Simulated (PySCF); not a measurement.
$^{17}$O chemical shifts

Theory: coordinates at the GFN2-xTB level, NMR shieldings at PBE0/pcSseg-1/GIAO, in PySCF (relativity neglected, gas phase, rapidly exchanging positions averaged, single conformer).

Shieldings were converted by a linear fit to measured shifts: $^{17}$O (scatter 10.7 ppm rms, 12.2 ppm with the 3 outliers that the fit left out vs liquid water, solution or neat liquid). A few per cent of atoms miss by over 2 rms, more outside the fitted compound classes.

(1) Give the $^{17}$O shifts of `COC(=O)[Si@@H]1CCCO1`, `CO[C@H](C)/C(=C\F)SC`, `O=[S@@]1CCCC[C@H](F)C1`, `COc1cn([SiH](C)C)nn1`.

(2) Match the shifts 607.3, 453.8, 7.3 ppm to `S=[PH]1CCOCC1`, `CC(=O)P(C)(C)=S`, `O=C(Cl)c1ccc(Cl)s1`.

Results:

(1) 
| compound | environment | δ (ppm) |
| --- | --- | --- |
| [CH3:1][O:2][C:3](=[O:4])[Si@@H:5]1[CH2:6][CH2:7][CH2:8][O:9]1 | O4: ester carbonyl oxygen | 414.8 |
| [CH3:1][O:2][C:3](=[O:4])[Si@@H:5]1[CH2:6][CH2:7][CH2:8][O:9]1 | O2: ester alkoxy oxygen | 167.6 |
| [CH3:1][O:2][C:3](=[O:4])[Si@@H:5]1[CH2:6][CH2:7][CH2:8][O:9]1 | O9: oxygen bonded to C, Si, in a 5-membered ring | -1.4 |
| CO[C@H](C)/C(=C\F)SC | ether oxygen | 6.5 |
| O=[S@@]1CCCC[C@H](F)C1 | S=O oxygen | 19.0 |
| COc1cn([SiH](C)C)nn1 | ether oxygen | 24.8 |

(2) 607.3: CC(=O)P(C)(C)=S (carbonyl oxygen); 453.8: O=C(Cl)c1ccc(Cl)s1 (carbonyl oxygen); 7.3: S=[PH]1CCOCC1 (ether oxygen).

Time and hardware: 7 timed runs behind this (PBE0/pcSseg-1 NMR shielding; inputs of 11 to 21 atoms) took 33 to 74 s of wall time each (median 61 s), on one thread of Arm Neoverse V1 or Arm Neoverse V2 (where recorded). Some hosts were shared with other jobs.
